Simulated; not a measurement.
Program: an electronic-structure code.

Input file:

```yaml
crystal:
  lattice:
    - [0.0, 5.43, 5.43]
    - [5.43, 0.0, 5.43]
    - [5.43, 5.43, 0.0]
  atoms:
    - { symbol: Si, position: [0.01245467, 0.01295029, -0.03807426] }
    - { symbol: Si, position: [0.12503519, 0.12468167, 0.11785614] }
    - { symbol: Si, position: [-0.0047169, -0.00512274, 0.50611446] }
    - { symbol: Si, position: [0.13636759, 0.1376698, 0.59056948] }
    - { symbol: Si, position: [-0.00780753, 0.4970187, 0.01403585] }
    - { symbol: Si, position: [0.12424064, 0.63319336, 0.11821041] }
    - { symbol: Si, position: [-0.00599809, 0.50616703, 0.50584857] }
    - { symbol: Si, position: [0.12301353, 0.61916934, 0.63962603] }
    - { symbol: Si, position: [0.49734325, -0.00847563, 0.01370384] }
    - { symbol: Si, position: [0.63276019, 0.12455166, 0.11764485] }
    - { symbol: Si, position: [0.5047693, -0.00544096, 0.5057079] }
    - { symbol: Si, position: [0.61946141, 0.12225354, 0.63927938] }
    - { symbol: Si, position: [0.49657667, 0.49691867, 0.01399757] }
    - { symbol: Si, position: [0.62030838, 0.61951966, 0.13966189] }
    - { symbol: Si, position: [0.49585859, 0.49525472, 0.51291402] }
    - { symbol: Si, position: [0.61838569, 0.61890225, 0.63967568] }
    - { symbol: Cu, position: [0.88872983, 0.89099735, 0.33320101] }
total_charge: 1
basis:
  ecutwfc: 420.0
kpoints:
  mp_grid: { grid: [2, 2, 2] }
hamiltonian:
  xc: pbe
  pseudopotentials: { kind: paw, paw: { folder: soft_1 } }
scf:
  occupations: { method: gaussian, width: 0.05 }
  lower_state_search: "off"
  max_iter: 86
neb:
  images: 6
  f_tol: 0.05
  max_iterations: 8
  order_check: false
  climbing: immediate
  final_atoms:
    - { symbol: Si, position: [0.01245467, 0.01295029, -0.03807426] }
    - { symbol: Si, position: [0.12503519, 0.12468167, 0.11785614] }
    - { symbol: Si, position: [-0.0047169, -0.00512274, 0.50611446] }
    - { symbol: Si, position: [0.13636759, 0.1376698, 0.59056948] }
    - { symbol: Si, position: [-0.00780753, 0.4970187, 0.01403585] }
    - { symbol: Si, position: [0.12424064, 0.63319336, 0.11821041] }
    - { symbol: Si, position: [-0.00599809, 0.50616703, 0.50584857] }
    - { symbol: Si, position: [0.12301353, 0.61916934, 0.63962603] }
    - { symbol: Si, position: [0.49734325, -0.00847563, 0.01370384] }
    - { symbol: Si, position: [0.63276019, 0.12455166, 0.11764485] }
    - { symbol: Si, position: [0.5047693, -0.00544096, 0.5057079] }
    - { symbol: Si, position: [0.61946141, 0.12225354, 0.63927938] }
    - { symbol: Si, position: [0.49657667, 0.49691867, 0.01399757] }
    - { symbol: Si, position: [0.62030838, 0.61951966, 0.13966189] }
    - { symbol: Si, position: [0.49585859, 0.49525472, 0.51291402] }
    - { symbol: Si, position: [0.61838569, 0.61890225, 0.63967568] }
    - { symbol: Cu, position: [0.88872983, 0.89099735, 0.33320101] }
```

Command:

```bash
$ dft run input.yaml --threads 1 --pin off --max-ram 3072MiB --backend cpu --events-out ev --progress --plain --runs-dir out
```

Problem. What happens when this is run?

Solution. The input was rejected before any iteration.

```
Error: invalid value for `neb.final_atoms`: is identical to crystal.atoms — the two endpoints must differ for a path to exist
```

A run of the PBE path search behind this (17 atoms in its input) lasted 0.02 s of wall time on one thread of Arm Neoverse V2. The host was shared, so the time is rough. The program was a development build.
